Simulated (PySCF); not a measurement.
**Polarisability and C₆ of Rn (radon, neutral)**

[Rn], closed-shell 1S. Calculation: PySCF 2.14, in aug-cc-pVQZ-DK3; scalar relativity by spin-free X2C-1e. Coupled (time-dependent) response in atomic units; α is the mean over directions.

```csv
method,mean α (bohr³),C₆ (like pair),S(−4)
PBEsol,35.34,433.9,221.6
```

S(−4) is the Cauchy moment in α(ω) = α(0) + S(−4) ω² + …

Reference α: 35 ± 2 bohr³ (recommended; Schwerdtfeger and Nagle, table of static dipole polarizabilities (2023 update)). Published C₆: 408.0 (Gould and Bucko (2016)).

α(iu) at PBEsol:

| u (hartree) | α(iu) (bohr³) |
| --- | --- |
| 0 | 35.34 |
| 0.0500 | 34.80 |
| 0.100 | 33.30 |
| 0.200 | 28.69 |
| 0.300 | 23.73 |
| 0.500 | 16.02 |
| 0.750 | 10.38 |
| 1.00 | 7.265 |
| 1.50 | 4.224 |
| 2.00 | 2.834 |
| 3.00 | 1.582 |
| 5.00 | 0.7124 |

A single London oscillator, α(iu) = α/(1 + u²/ω²), gives C₆ = (3/4) ω α². Matching the computed C₆ needs ω = 4 × 433.9 / (3 × 35.34²) = 0.463 hartree.

Spin-orbit coupling, which splits the p, d and f shells strongly at this Z, is absent.
